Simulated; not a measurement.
# One elementary step

Start structure (SiN₂H₉F, closed shell), relaxed at PBE0-D4/def2-TZVP:

Si1  (-1.669, 0.824, -0.740)
N2  (-0.595, -0.513, -0.944)
H3  (-1.864, 1.698, -1.932)
H4  (-1.139, 1.675, 0.359)
H5  (-2.995, 0.277, -0.351)
H6  (2.011, -0.009, 0.223)
F7  (2.269, 0.292, -0.676)
H8  (0.413, -0.830, 1.084)
N9  (1.302, -0.565, 1.508)
H10  (-0.934, -1.291, -1.492)
H11  (0.362, -0.293, -1.208)
H12  (1.718, -1.382, 1.936)
H13  (1.121, 0.116, 2.234)
(Å)

The step: SiNH₅ ([NH2][SiH3]) + NH₃ + HF → SiH₃F ([F][SiH3]) + NH₃ + NH₃ (still joined by a long Si–N bond); bonds formed: Si1–F7, N2–H8, H6–N9; bonds broken: H6–F7, H8–N9; bonds weakened to dative contacts: Si1–N2. Program: an electronic-structure code. Basis: def2-TZVPP and def2-QZVPP. Cores are frozen in the correlated methods. Extrapolation: Hartree–Fock as exp(−7.88 √X), correlation as X^−2.97. Energies below are by CCSD(T) at an estimated basis limit (MP2 extrapolated from triple and quadruple zeta, plus CCSD(T) − MP2 in triple zeta).

Task: What are the electronic barrier and the energy of the step, from the start structure to the end structure? (To be estimated.)

Result: By the calculation: Barrier 0.573 eV; step energy -0.055 eV (downhill); reverse barrier, their difference, 0.628 eV. Barrier and step energy count from the start structure, the reverse barrier from the end structure.

The saddle point: One imaginary mode of 240i cm⁻¹.
```
  pair  start (Å)  saddle (Å)  end (Å)
Si1–F7       3.97        1.91     1.71
 N2–H8       2.29        1.62     1.04
 H6–N9       1.57        1.08     1.02
Si1–N2       1.73        1.82     1.97
 H6–F7       0.98        1.48     2.21
 H8–N9       1.02        1.11     1.87
```

Zero-point energy (harmonic, PBE0-D4): ZPE is 2.765 eV at the start and 2.803 eV at the saddle, so the barrier goes from 0.573 to 0.610 eV.

The T1 diagnostic stays at or below 0.011.

Steps of this kind, hydrogen fluoride cutting a network bond, underlie vapour etching and the fluorination step of atomic layer etching.

Labels in which every atom is bracketed show which atoms are joined, not bond orders.

For scale, one of the runs: CCSD(T)/def2-TZVPP, 261 basis functions, launched by `dft run in.yaml --threads 8 --pin off --events-out ev --progress --plain --max-ram 19148MiB`. The run took 96 s on 8 CPU threads of an Arm Neoverse V2 (shared host), with 6.4 GiB of host memory at its peak.
